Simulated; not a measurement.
The same ligand exchange along the group F, Cl, Br.

Program: an electronic-structure code. Geometries: PBE0-D4/def2-TZVP. ΔE: electronic, gas phase. CCSD(T)/CBS is the MP2 limit (def2-TZVPP, def2-QZVPP) plus CCSD(T) − MP2 in def2-TZVPP, frozen cores. This one scheme is used for every species. For Br outer-core shells are correlated without core-valence functions, which leaves a few kJ/mol of doubt a bond. Scalar relativity is left out up to krypton. Each species was taken in one conformer, which may not be the lowest. Close contacts that the SMILES don't draw, and that count in the energies: Cl···B 2.22 Å in `B[SiH2]CCl`.

| reaction | HF/CBS(def2) (kcal/mol) |
| --- | --- |
| `B[SiH2]CF` + `CCO` → `B[SiH2]OCC` + `CF` | -29.7 |
| `B[SiH2]CCl` + `CCO` → `B[SiH2]OCC` + `CCl` | -35.7 |
| `B[SiH2]CBr` + `CCO` → `B[SiH2]OCC` + `CBr` | -26.6 |

**Question.** Give the CCSD(T)/CBS values in the same order. (Estimate.)

**Answer.** Computed: -26.0, -22.4, -21.9 kcal/mol.

Largest T1 diagnostic: 0.012, for `B[SiH2]CF`.

Wall times of runs on species here (5 to 14 atoms): PBE0-D4/def2-TZVPP single point (8 runs), 0.55 to 4.1 s each; PBE0-D4/def2-TZVP vibrational analysis (7 runs), 7.5 s to 3.8 min each. They ran on 2 to 4 threads of Arm Neoverse V2 (where recorded). Some hosts were shared with other jobs. The program was a development build.
